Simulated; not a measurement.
Consider the redistribution: `C[SiH](S)CS` + `[CH3][Zn][NH2]` → `C[SiH](N)S` + `[CH3][Zn][CH2]S`.

Computed with an electronic-structure code on PBE0-D4/def2-TZVP structures; ΔE is electronic, products minus reactants. CCSD(T)/CBS is the MP2 limit (def2-TZVPP, def2-QZVPP) plus CCSD(T) − MP2 in def2-TZVPP, frozen cores. DFT in def2-TZVPP. Scalar relativity is left out up to krypton. One conformer a species, not always the lowest.

| level | ΔE (kcal/mol) |
| --- | --- |
| ωB97M-V | -4.6 |
| PBE | -4.2 |
| PBE0 | -4.9 |
| HF/def2-TZVPP | -6.7 |
| MP2/def2-TZVPP | -3.5 |
| MP2/def2-QZVPP | -3.5 |
| HF/CBS(def2) | -6.5 |
| MP2/CBS(def2) | -3.5 |

(1) What does CCSD(T)/CBS give? (An estimate is asked.)

Largest T1 diagnostic among the species: 0.014.

Answers

(1) Computed: -3.9 kcal/mol. The listed levels differ from it by -0.7, -0.3, -1.0, -2.8, 0.4, 0.4, -2.6, 0.4 kcal/mol.

In def2-TZVPP, CCSD(T) changes the Hartree–Fock value by +2.9 kcal/mol (the triples alone add +0.4 kcal/mol) and MP2 by +3.3 kcal/mol. The D4 term adds +1.0 kcal/mol with B3LYP and +0.7 kcal/mol with PBE0; it sums over pairs of atoms, weighted by their polarisabilities, and B3LYP, whose exchange is more repulsive, gets the larger term.

B3LYP here is the variant with VWN-RPA as its local correlation; programs differ in this.

Wall-clock times of runs on species here (8 to 13 atoms): PBE0-D4/def2-TZVPP single point (4 runs), 1.3 to 5.5 s each; CCSD(T)/def2-TZVPP single point (2 runs), 71 s to 5.3 min each. They ran on 4 threads of various AMD EPYC and Arm Neoverse processors. The hosts were shared with other jobs. The program was a development build.
